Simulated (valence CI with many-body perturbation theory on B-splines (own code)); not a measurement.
Po+: electric-dipole lines

Method: configuration interaction combined with many-body perturbation theory (CI+MBPT): five valence electrons over a frozen Dirac-Fock core [Xe] 4f14 5d10, a basis of 9 s, 9 p, 8 d, 6 f, 3 g, 1 h functions for each j, with the one-electron correlation potential Σ1, the two-electron term Σ2, the three-electron term Σ3, Breit, model QED; selected CI, second order for the rest, scaled by the run's own slope (own B-spline code, finite nucleus).

Mean errors against measured p-block spectra of neutral and singly charged atoms are about 60 cm⁻¹ for light ones, 150 cm⁻¹ for heavy ones and 200 to 350 for 6p and 7p shells, the worst levels three or four times that. Among the levels kept, up to 1000 cm⁻¹ of a level comes from second order outside the variational space, and about a tenth of that is noise between levels of different J, which matters for small intervals.

Lines 151 to 200 of 222 in falling wavelength, among levels below 13.659 eV, chosen from the strongest by gf and those to the six lowest levels. Wavelengths and rates use the calculated energies, so an error of 300 cm⁻¹ moves a line at 160.2 nm by 0.48 % and its rate by three times that or more. Electric multipoles are in the length gauge, E1 and E2 with the static RPA response of the core. Weak lines are less certain than strong ones. Lines between different terms over intervals too small for the method are left out, as are lines whose strength nearly cancels. Where a level lies close to another of its J and parity, the split of strength between their lines is uncertain. The highest levels of a list are the least certain.

Levels are named by their leading jj configuration (3d3/2^4 stands for four electrons in 3d with j = 3/2), which in mixed levels can hold well under half, so a name can repeat and another be missing. Letters in brackets count levels of one name in rising energy.

```tsv
λ vac (nm)	Upper	Lower	A (s⁻¹)	S (a.u.) with core polarisation	S without
160.2	(6s^2 6p1/2 6p3/2 6d3/2) J=1/2	(6s^2 6p1/2 6p3/2^2) J=1/2	3.98e+07	1.61e-01	1.73e-01
159.5	(6s^2 6p1/2 6p3/2 7s) J=5/2	(6s^2 6p1/2 6p3/2^2) J=5/2	3.36e+08	4.04e+00	3.95e+00
157.6	(6s^2 6p1/2 6p3/2 7s) J=3/2 [a]	(6s^2 6p1/2 6p3/2^2) J=3/2	2.61e+08	2.02e+00	1.99e+00
157.0	(6s^2 6p1/2 6p3/2 7s) J=3/2 [b]	(6s^2 6p1/2 6p3/2^2) J=5/2	5.73e+08	4.38e+00	4.24e+00
156.1	(6s^2 6p1/2 6p3/2 6d5/2) J=3/2 [a]	(6s^2 6p1/2 6p3/2^2) J=1/2	1.24e+07	9.33e-02	1.02e-01
154.2	(6s^2 6p1/2 6p3/2 7s) J=1/2	(6s^2 6p1/2 6p3/2^2) J=3/2	8.71e+08	3.15e+00	3.07e+00
154.1	(6s^2 6p1/2^2 8s) J=1/2 [a]	(6s^2 6p1/2 6p3/2^2) J=1/2	2.01e+07	7.27e-02	5.73e-02
152.2	(6s 6p1/2^2 6p3/2^2) J=5/2	(6s^2 6p1/2 6p3/2^2) J=5/2	3.89e+05	4.06e-03	2.32e-02
151.8	(6s^2 6p1/2 6p3/2 6d3/2) J=3/2 [b]	(6s^2 6p1/2 6p3/2^2) J=1/2	6.79e+07	4.68e-01	4.79e-01
147.6	(6s^2 6p1/2 6p3/2 7s) J=5/2	(6s^2 6p1/2 6p3/2^2) J=3/2	2.91e+07	2.77e-01	2.87e-01
147.5	(6s^2 6p1/2 6p3/2 6d3/2) J=3/2 [a]	(6s^2 6p1/2 6p3/2^2) J=5/2	1.89e+07	1.20e-01	1.50e-01
145.5	(6s^2 6p1/2 6p3/2 7s) J=3/2 [b]	(6s^2 6p1/2 6p3/2^2) J=3/2	1.58e+08	9.60e-01	9.41e-01
143.8	(6s^2 6p1/2 6p3/2 6d3/2) J=5/2 [a]	(6s^2 6p1/2 6p3/2^2) J=5/2	9.02e+06	7.95e-02	7.79e-02
143.3	(6s^2 6p1/2 6p3/2 6d5/2) J=7/2 [a]	(6s^2 6p1/2 6p3/2^2) J=5/2	6.07e+07	7.06e-01	7.71e-01
143.1	(6s^2 6p1/2^2 7d3/2) J=3/2	(6s^2 6p1/2 6p3/2^2) J=1/2	1.66e+08	9.59e-01	1.03e+00
141.3	(6s 6p1/2^2 6p3/2^2) J=5/2	(6s^2 6p1/2 6p3/2^2) J=3/2	1.47e+08	1.23e+00	1.11e+00
139.3	(6s^2 6p1/2 6p3/2 6d5/2) J=3/2 [a]	(6s^2 6p1/2 6p3/2^2) J=5/2	1.25e+06	6.67e-03	1.02e-02
138.1	(6s^2 6p1/2^2 6d3/2) J=3/2	(6s^2 6p1/2^2 6p3/2) J=3/2	1.29e+08	6.73e-01	7.26e-01
137.5	(6s^2 6p1/2 6p3/2 6d5/2) J=1/2	(6s^2 6p1/2 6p3/2^2) J=1/2	9.47e+08	2.43e+00	2.58e+00
137.4	(6s^2 6p1/2 6p3/2 6d3/2) J=7/2	(6s^2 6p1/2 6p3/2^2) J=5/2	5.06e+07	5.18e-01	5.76e-01
137.3	(6s^2 6p1/2 6p3/2 6d3/2) J=3/2 [a]	(6s^2 6p1/2 6p3/2^2) J=3/2	5.30e+06	2.71e-02	1.63e-02
136.3	(6s^2 6p1/2 6p3/2 6d5/2) J=3/2 [b]	(6s^2 6p1/2 6p3/2^2) J=1/2	1.04e+09	5.21e+00	5.63e+00
136.3	(6s^2 6p1/2 6p3/2 6d5/2) J=5/2 [a]	(6s^2 6p1/2 6p3/2^2) J=5/2	3.54e+08	2.66e+00	2.76e+00
135.8	(6s^2 6p1/2 6p3/2 6d3/2) J=3/2 [b]	(6s^2 6p1/2 6p3/2^2) J=5/2	1.21e+08	6.00e-01	7.35e-01
134.1	(6s^2 6p1/2 6p3/2 6d3/2) J=5/2 [a]	(6s^2 6p1/2 6p3/2^2) J=3/2	1.33e+07	9.48e-02	9.00e-02
133.0	(6s^2 6p1/2^2 6d5/2) J=5/2	(6s^2 6p1/2^2 6p3/2) J=3/2	9.67e+08	6.74e+00	7.25e+00
132.9	(6s^2 6p1/2 6p3/2 6d3/2) J=1/2	(6s^2 6p1/2 6p3/2^2) J=3/2	3.69e+07	8.56e-02	9.21e-02
130.6	(6s^2 6p1/2 6p3/2 6d3/2) J=5/2 [b]	(6s^2 6p1/2 6p3/2^2) J=5/2	9.28e+07	6.12e-01	6.64e-01
130.1	(6s^2 6p1/2 6p3/2 6d5/2) J=3/2 [a]	(6s^2 6p1/2 6p3/2^2) J=3/2	6.28e+08	2.73e+00	2.88e+00
128.8	(6s^2 6p1/2^2 7d3/2) J=3/2	(6s^2 6p1/2 6p3/2^2) J=5/2	6.76e+07	2.85e-01	2.96e-01
128.7	(6s^2 6p1/2^2 8s) J=1/2 [a]	(6s^2 6p1/2 6p3/2^2) J=3/2	2.25e+07	4.73e-02	5.34e-02
128.3	(6s^2 6p3/2^2 7s) J=3/2	(6s^2 6p1/2 6p3/2^2) J=1/2	3.44e+06	1.43e-02	1.38e-02
127.5	(6s^2 6p1/2 6p3/2 6d5/2) J=5/2 [a]	(6s^2 6p1/2 6p3/2^2) J=3/2	1.99e+08	1.22e+00	1.42e+00
127.1	(6s^2 6p1/2 6p3/2 6d3/2) J=3/2 [b]	(6s^2 6p1/2 6p3/2^2) J=3/2	5.34e+07	2.16e-01	2.58e-01
126.7	(6s^2 6p1/2^2 8s) J=1/2 [b]	(6s^2 6p1/2 6p3/2^2) J=3/2	4.87e+07	9.77e-02	9.86e-02
126.4	(6s^2 6p1/2^2 9s) J=1/2	(6s^2 6p1/2 6p3/2^2) J=1/2	6.05e+07	1.21e-01	1.38e-01
124.8	(6s^2 6p1/2 6p3/2 6d5/2) J=7/2 [b]	(6s^2 6p1/2 6p3/2^2) J=5/2	2.18e+09	1.67e+01	1.85e+01
124.3	(6s^2 6p1/2 6p3/2 7s) J=3/2 [a]	(6s^2 6p1/2^2 6p3/2) J=3/2	3.61e+08	1.37e+00	1.32e+00
123.3	(6s^2 6p1/2 6p3/2 6d5/2) J=3/2 [b]	(6s^2 6p1/2 6p3/2^2) J=5/2	2.96e+08	1.09e+00	1.17e+00
123.0	(6s^2 6p1/2^2 7d5/2) J=5/2	(6s^2 6p1/2 6p3/2^2) J=5/2	3.93e+07	2.16e-01	2.44e-01
122.5	(6s^2 6p1/2 6p3/2 6d3/2) J=5/2 [b]	(6s^2 6p1/2 6p3/2^2) J=3/2	2.24e+08	1.22e+00	1.31e+00
122.2	(6s^2 6p1/2 6p3/2 7s) J=1/2	(6s^2 6p1/2^2 6p3/2) J=3/2	4.84e+07	8.71e-02	7.46e-02
122.1	(6s^2 6p1/2 6p3/2 6d5/2) J=5/2 [b]	(6s^2 6p1/2 6p3/2^2) J=5/2	6.76e+08	3.64e+00	4.11e+00
120.9	(6s^2 6p1/2^2 7d3/2) J=3/2	(6s^2 6p1/2 6p3/2^2) J=3/2	1.85e+06	6.44e-03	8.64e-03
118.0	(6s^2 6p1/2 6p3/2 7s) J=5/2	(6s^2 6p1/2^2 6p3/2) J=3/2	3.52e+08	1.71e+00	1.61e+00
116.9	(6s^2 6p1/2 6p3/2 6d5/2) J=1/2	(6s^2 6p1/2 6p3/2^2) J=3/2	1.63e+08	2.57e-01	3.04e-01
116.7	(6s^2 6p3/2^2 7s) J=3/2	(6s^2 6p1/2 6p3/2^2) J=5/2	8.15e+07	2.56e-01	2.86e-01
116.7	(6s^2 6p3/2^2 7s) J=5/2	(6s^2 6p1/2 6p3/2^2) J=5/2	2.22e+08	1.04e+00	9.30e-01
116.6	(6s^2 6p1/2 6p3/2 7s) J=3/2 [b]	(6s^2 6p1/2^2 6p3/2) J=3/2	4.75e+07	1.49e-01	1.40e-01
116.1	(6s^2 6p1/2 6p3/2 6d5/2) J=3/2 [b]	(6s^2 6p1/2 6p3/2^2) J=3/2	4.73e+05	1.46e-03	4.47e-03
```

The calculation behind this took 11 min (wall time) on one thread of Intel Xeon at 2.3 GHz. The host was shared, so the time is rough.
